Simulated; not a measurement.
Values are calculated unless marked as measured or tabulated.
Exchange energies: the exact (Fock) value of the Kohn-Sham orbitals and density-functional approximations, as 100 (|E| - |E exact|)/|E exact|, negative where the magnitude is too small. Species: Ru3+ [Kr] 4d5; Ne8+ [He]; Am [Rn] 5f7 7s2. Code: a radial shooting solver on a logarithmic mesh with Libxc functionals. Model: non-relativistic Kohn-Sham, PBE, spin-polarised, spherical densities, point nucleus. Every spin shell is full or empty, so the densities are truly spherical. Functionals are evaluated on that one density, not self-consistently.

\begin{tabular}{lrrr}
functional & Ru3+ & Ne8+ & Am \\ \hline
exact (hartree) & -128.350 & -6.01508 & -454.764 \\
LDA & -5.18 & -14.15 & -3.51 \\
AM05 & -4.79 & -10.94 & -3.35 \\
SOGGA & -2.43 & -6.42 & -1.68 \\
B86b & -0.03 & -0.96 & -0.01 \\
G96 & +0.30 & -0.27 & +0.48 \\
APBE & +0.30 & -0.36 & +0.22 \\
SCAN & +0.18 & +0.09 & +0.02 \\
MS2 & -0.56 & +0.12 & -0.67 \\
TASK & -2.31 & +0.09 & -1.71 \\
\end{tabular}

Time and hardware: 3 timed runs behind this took 0.11 to 0.49 s of wall time each, on one thread (processor not recorded).
